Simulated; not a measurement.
Ce38+, 20 electrons, occupied as [Ne] 3s1 3p6 3d2 4f1 (not the ground configuration).

Method: Dirac Kohn-Sham, LDA (Slater exchange, VWN5 correlation), spin-unpolarised, spherical densities, finite nucleus; open shells fill j = l - 1/2 first; Fermi nuclear charge, rms radius 4.8771 fm; computed with a radial shooting solver on a logarithmic mesh with Libxc functionals.

Energy parts (Ry):
part                       energy
total                 -15313.9355
kinetic                16562.0399
electron-nucleus      -34088.8432
Hartree                 2474.4966
exchange-correlation    -261.6287

Orbitals (lengths in bohr, moments of r in powers of bohr):
orbital,occ.,eigenvalue (Ry),<r^2>
1s1/2,2,-3109.053,0.0008218
2s1/2,2,-622.9005,0.01277
2p1/2,2,-598.2361,0.009344
2p3/2,4,-564.9154,0.01055
3s1/2,1,-228.9546,0.07631
3p1/2,2,-219.4960,0.06998
3p3/2,4,-211.5624,0.07538
3d3/2,2,-197.0140,0.05735
3d5/2,0,-195.1598,0.05878
4s1/2,0,-116.4311,0.2778
4p1/2,0,-112.4035,0.2720
4p3/2,0,-109.5268,0.2868
4f5/2,1,-97.13835,0.2085
4f7/2,0,-96.90461,0.2100

The highest occupied level is 4f5/2 at -1321.6 eV. The configuration is held as typed, so some empty levels lie below it. The density falls to 0.001 e/bohr^3 at r = 1.04 bohr.

Timing: the run behind this took 0.09 s of wall time on one thread (processor not recorded).
